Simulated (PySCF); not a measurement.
NICS in rings of unrelated molecules.

Definitions: NICS(0) = −σiso at the ring centroid; NICS(1) = −σiso and NICS(1)zz = −σzz at ±1 Å along the ring normal z. Level: GIAO PBE0/pcSseg-1 (PySCF, non-relativistic, gas phase) on the GFN2-xTB geometries, one conformer each. Atom numbers follow the mapped SMILES.

**Question.** Order these rings by mean NICS(1)zz, lowest (most negative) first (ppm).
A. ring C2–C3–N4–C5–N6 in `[Cl:1][c:2]1[cH:3][nH+:4][cH:5][nH:6]1` (charge +1)
B. ring C2–C3–C4–C5–O7 in `[F:1][c:2]1[cH:3][cH:4][c:5]([S-:6])[o:7]1` (charge -1)
C. ring C4–C5–C6–Si7 in `[CH3:1][CH2:2][S:3][C@@H:4]1[CH2:5][CH2:6][Si@H:7]1[C:8]#[N:9]`
D. ring C2–C3–N4–N5–C7 in `[CH3:1][c:2]1[cH:3][n:4][n:5]([SiH3:6])[c:7]1[CH3:8]`
E. ring C6–C7–C8–C9–C10–C11 in `[CH3:1][P@:2]1(=[S:3])[CH:4]=[CH:5][c:6]2[cH:7][cH:8][cH:9][cH:10][c:11]21`
F. ring P2–O7–C8–C9–O10 in `[O:1]=[P:2]1([O:3][CH:4]2[CH2:5][CH2:6]2)[O:7][CH2:8][CH2:9][O:10]1`
G. ring C2–P3–C4–P5–C6–P11 in `[F:1][c:2]1[p:3][cH:4][p:5][c:6]([C:7]([F:8])([F:9])[F:10])[p:11]1`

**Answer.** D (-28.9), A (-27.3), E (-25.8), G (-23.4), B (-17.2), F (-5.0), C (5.2).

```csv
SMILES,ring,NICS(0),NICS(1),NICS(1)zz,HOMA,rms pucker (Å),ring atoms with four or more neighbours
Cc1cnn([SiH3])c1C,5-membered ring with 2 N; formal bonds all aromatic,-12.1,-11.6,-28.9,0.90,0.00,0
Clc1c[nH+]c[nH]1,5-membered ring with 2 N; formal bonds all aromatic,-14.4,-10.1,-27.3,0.94,0.00,0
C[P@]1(=S)C=Cc2ccccc21,6-membered carbocycle; formal bonds all aromatic,-7.8,-10.7,-25.8,0.99,0.00,0
Fc1pcpc(C(F)(F)F)p1,6-membered ring with 3 P; formal bonds all aromatic,-7.7,-10.1,-23.4,0.81,0.01,0
Fc1ccc([S-])o1,5-membered ring with O; formal bonds all aromatic,-11.0,-7.6,-17.2,0.24,0.00,0
O=P1(OC2CC2)OCCO1,5-membered ring with 2 O and P; formal bonds all single,-8.7,-3.2,-5.0,–,0.13,3
CCS[C@@H]1CC[Si@H]1C#N,4-membered ring with Si; formal bonds all single,0.9,-0.6,5.2,–,0.05,4
```

NICS(0) gives another order. The isotropic NICS(1) gives another order. Over the 5 rings with a HOMA value its correlation coefficient with NICS(1)zz is -0.92. HOMA uses Krygowski's 1993 parameters; it is left out where a ring has a four-coordinate atom, a triple bond, no multiple bond or a kind of bond without parameters. NICS(1) and NICS(1)zz are means over the two faces.

Run times: 7 timed runs behind this (PBE0/pcSseg-1 NMR shielding; inputs of 9 to 20 atoms) took 9 to 79 s of wall time each (median 38 s), on one thread of various Arm Neoverse and Intel Xeon processors (where recorded). Some hosts were shared with other jobs.
